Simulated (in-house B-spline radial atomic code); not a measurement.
Orbital energies and mean radii along the 17-electron series, configuration 1s2 2s2 2p6 3s2 3p1/2(2) 3p3/2(3). The effective charge is n√(-2ε), a non-relativistic measure. Computed with a B-spline radial code for spherical atoms: Dirac-Hartree-Fock, jj configuration that fills j = l - 1/2 first, finite nuclei.

```json
{"ion": "U75+", "Z": "92", "energy of 2p1/2 (Eh)": "-1015.79", "mean radius of 2p1/2 (bohr)": "0.04536", "energy of 3s1/2 (Eh)": "-412.38", "mean radius of 3s1/2 (bohr)": "0.13862", "energy of 2p3/2 (Eh)": "-872.19", "mean radius of 2p3/2 (bohr)": "0.055286", "effective charge of 2p1/2": "90.146"}
{"ion": "Np76+", "Z": "93", "energy of 2p1/2 (Eh)": "-1045.29", "mean radius of 2p1/2 (bohr)": "0.044547", "energy of 3s1/2 (Eh)": "-424.21", "mean radius of 3s1/2 (bohr)": "0.13646", "energy of 2p3/2 (Eh)": "-893.77", "mean radius of 2p3/2 (bohr)": "0.054609", "effective charge of 2p1/2": "91.446"}
{"ion": "Pu77+", "Z": "94", "energy of 2p1/2 (Eh)": "?", "mean radius of 2p1/2 (bohr)": "?", "energy of 3s1/2 (Eh)": "?", "mean radius of 3s1/2 (bohr)": "?", "energy of 2p3/2 (Eh)": "?", "mean radius of 2p3/2 (bohr)": "?", "effective charge of 2p1/2": "?"}
{"ion": "Am78+", "Z": "95", "energy of 2p1/2 (Eh)": "-1106.3", "mean radius of 2p1/2 (bohr)": "0.04296", "energy of 3s1/2 (Eh)": "-448.55", "mean radius of 3s1/2 (bohr)": "0.13229", "energy of 2p3/2 (Eh)": "-937.76", "mean radius of 2p3/2 (bohr)": "0.053298", "effective charge of 2p1/2": "94.077"}
{"ion": "Cm79+", "Z": "96", "energy of 2p1/2 (Eh)": "?", "mean radius of 2p1/2 (bohr)": "?", "energy of 3s1/2 (Eh)": "?", "mean radius of 3s1/2 (bohr)": "?", "energy of 2p3/2 (Eh)": "?", "mean radius of 2p3/2 (bohr)": "?", "effective charge of 2p1/2": "?"}
{"ion": "Bk80+", "Z": "97", "energy of 2p1/2 (Eh)": "-1170.16", "mean radius of 2p1/2 (bohr)": "0.04142", "energy of 3s1/2 (Eh)": "-473.94", "mean radius of 3s1/2 (bohr)": "0.12826", "energy of 2p3/2 (Eh)": "-982.86", "mean radius of 2p3/2 (bohr)": "0.052043", "effective charge of 2p1/2": "96.754"}
{"ion": "Cf81+", "Z": "98", "energy of 2p1/2 (Eh)": "-1203.21", "mean radius of 2p1/2 (bohr)": "0.040667", "energy of 3s1/2 (Eh)": "-487.01", "mean radius of 3s1/2 (bohr)": "0.12629", "energy of 2p3/2 (Eh)": "-1005.84", "mean radius of 2p3/2 (bohr)": "0.051434", "effective charge of 2p1/2": "98.11"}
{"ion": "Es82+", "Z": "99", "energy of 2p1/2 (Eh)": "-1237.04", "mean radius of 2p1/2 (bohr)": "0.039924", "energy of 3s1/2 (Eh)": "-500.37", "mean radius of 3s1/2 (bohr)": "0.12436", "energy of 2p3/2 (Eh)": "-1029.1", "mean radius of 2p3/2 (bohr)": "0.050838", "effective charge of 2p1/2": "99.48"}
{"ion": "Fm83+", "Z": "100", "energy of 2p1/2 (Eh)": "?", "mean radius of 2p1/2 (bohr)": "?", "energy of 3s1/2 (Eh)": "?", "mean radius of 3s1/2 (bohr)": "?", "energy of 2p3/2 (Eh)": "?", "mean radius of 2p3/2 (bohr)": "?", "effective charge of 2p1/2": "?"}
{"ion": "Md84+", "Z": "101", "energy of 2p1/2 (Eh)": "-1307.14", "mean radius of 2p1/2 (bohr)": "0.038467", "energy of 3s1/2 (Eh)": "-527.91", "mean radius of 3s1/2 (bohr)": "0.1206", "energy of 2p3/2 (Eh)": "-1076.46", "mean radius of 2p3/2 (bohr)": "0.049681", "effective charge of 2p1/2": "102.26"}
{"ion": "No85+", "Z": "102", "energy of 2p1/2 (Eh)": "-1343.48", "mean radius of 2p1/2 (bohr)": "0.037753", "energy of 3s1/2 (Eh)": "-542.13", "mean radius of 3s1/2 (bohr)": "0.11876", "energy of 2p3/2 (Eh)": "-1100.56", "mean radius of 2p3/2 (bohr)": "0.04912", "effective charge of 2p1/2": "103.67"}
{"ion": "Lr86+", "Z": "103", "energy of 2p1/2 (Eh)": "-1380.71", "mean radius of 2p1/2 (bohr)": "0.037047", "energy of 3s1/2 (Eh)": "-556.63", "mean radius of 3s1/2 (bohr)": "0.11696", "energy of 2p3/2 (Eh)": "-1124.95", "mean radius of 2p3/2 (bohr)": "0.04857", "effective charge of 2p1/2": "105.1"}
```

(1) Fill in the row of Pu77+.

(2) Fill in the row of Cm79+.

(3) Fill in the row of Fm83+.

(4) How does the screening of 2p1/2 change?

Results:

(1) energy of 2p1/2 (Eh): -1075.45; mean radius of 2p1/2 (bohr): 0.043748; energy of 3s1/2 (Eh): -436.25; mean radius of 3s1/2 (bohr): 0.13436; energy of 2p3/2 (Eh): -915.63; mean radius of 2p3/2 (bohr): 0.053947; effective charge of 2p1/2: 92.756.

(2) energy of 2p1/2 (Eh): -1137.86; mean radius of 2p1/2 (bohr): 0.042185; energy of 3s1/2 (Eh): -461.12; mean radius of 3s1/2 (bohr): 0.13025; energy of 2p3/2 (Eh): -960.17; mean radius of 2p3/2 (bohr): 0.052664; effective charge of 2p1/2: 95.409.

(3) energy of 2p1/2 (Eh): -1271.67; mean radius of 2p1/2 (bohr): 0.039191; energy of 3s1/2 (Eh): -513.99; mean radius of 3s1/2 (bohr): 0.12247; energy of 2p3/2 (Eh): -1052.64; mean radius of 2p3/2 (bohr): 0.050254; effective charge of 2p1/2: 100.86.

(4) Z less the effective charge goes from 1.85 at Z = 92 to -2.10 at Z = 103; as the effective charge is taken from the energy by the non-relativistic formula, relativistic binding enters this too.

Time and hardware: 12 timed runs behind this took 0.14 to 0.44 s of wall time each (median 0.21 s), on one thread (processor not recorded).
